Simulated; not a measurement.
The numbers below are computed, except where a source is named.
Task: The mean radii <r> (bohr) of the occupied orbitals of an atom or ion are listed with their occupations. Level of theory: scalar-relativistic Kohn-Sham, PBE, spin-unpolarised, spherical densities, finite nucleus; Fermi nuclear charge, rms radius of each element as measured or else 0.836 A^(1/3) + 0.57 fm (a radial shooting solver on a logarithmic mesh with Libxc functionals).

orbital  occ.      <r>
1s          2  0.01240
2s          2  0.05199
2p          6  0.04936
3s          2   0.1343
3p          6   0.1400
3d         10   0.1278
4s          2   0.2889
4p          6   0.3139
4d         10   0.3245
4f         14   0.3152
5s          2   0.5869
5p          6   0.6611
5d         10   0.7551
6s          2    1.198
6p          6    1.400
5f          4   0.9611

Name the element and its charge.

Result: Z = 98, californium, charge +8: Cf8+ in [Rn] 5f4. The 1s radius gives Z: for a bare nucleus <r> = (2 gamma + 1)/(2Z) with gamma = sqrt(1 - (Z/c)^2), 0.01223 bohr for Z = 98, and screening makes it slightly larger (0.01240 here). The occupations add up to 90, and the charge is Z minus that.

Timing: the run behind this took 0.18 s (wall time) on one thread (processor not recorded).
